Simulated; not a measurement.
Species: C6H7BO2, charge 0, multiplicity 1. SMILES: B(c1ccccc1)(O)O
Coordinates optimised at B3LYP-D3(BJ)/def2-TZVP:
```
C
C 1 1.3995
H 2 1.0855 1 120.36
C 2 1.3885 3 118.11 1 -179.45
H 4 1.0825 2 120.13 3 -0.42
C 4 1.3900 5 120.12 2 -179.94
H 6 1.0827 4 120.04 5 -0.13
C 6 1.3906 7 120.14 4 -179.92
H 8 1.0827 6 119.97 7 0.00
C 8 1.3881 9 120.02 6 -179.94
H 10 1.0821 8 119.87 9 0.08
B 1 1.5645 2 122.31 3 0.72
O 12 1.3661 1 118.59 2 -174.63
H 13 0.9635 12 112.39 1 -179.33
O 12 1.3725 13 117.36 14 0.55
H 15 0.9606 12 114.55 13 -178.15
```

Property: vertical ionisation energy (to the doublet state of charge +1; each state is the SCF solution reached for its spin; the UHF <S^2> is 0.87 for the doublet (pure: 0.75); for the singlet the Hartree-Fock reference is unstable and T1 is 0.012), in eV. Cores are frozen in the correlated levels unless marked. Open shells are spin-unrestricted. No spin-orbit coupling. No relativistic terms. 

```json
[
 {"level": "SVWN5/def2-TZVPD", "program": "unnamed code", "vertical ionisation energy (eV)": "(withheld)"},
 {"level": "PBE/def2-TZVPD", "program": "unnamed code", "vertical ionisation energy (eV)": "9.14"},
 {"level": "r2SCAN/def2-TZVPD", "program": "unnamed code", "vertical ionisation energy (eV)": "9.14"},
 {"level": "B3LYP/def2-TZVPD", "program": "unnamed code", "vertical ionisation energy (eV)": "9.20"},
 {"level": "BHLYP/def2-TZVPD", "program": "unnamed code", "vertical ionisation energy (eV)": "(withheld)"},
 {"level": "wB97M-V/def2-TZVPD", "program": "unnamed code", "vertical ionisation energy (eV)": "9.26"},
 {"level": "wB97X-V/def2-TZVPD", "program": "unnamed code", "vertical ionisation energy (eV)": "9.26"},
 {"level": "B2PLYP/def2-TZVPD", "program": "unnamed code", "vertical ionisation energy (eV)": "(withheld)"},
 {"level": "SCS-MP2/aug-cc-pVDZ", "program": "unnamed code", "vertical ionisation energy (eV)": "9.54"},
 {"level": "CCSD/aug-cc-pVDZ", "program": "unnamed code", "vertical ionisation energy (eV)": "9.20"}
]
```

### Question
What belongs in the gaps?

### Answer

- SVWN5/def2-TZVPD, vertical ionisation energy (eV): 9.42
- BHLYP/def2-TZVPD, vertical ionisation energy (eV): 9.04
- B2PLYP/def2-TZVPD, vertical ionisation energy (eV): 9.27
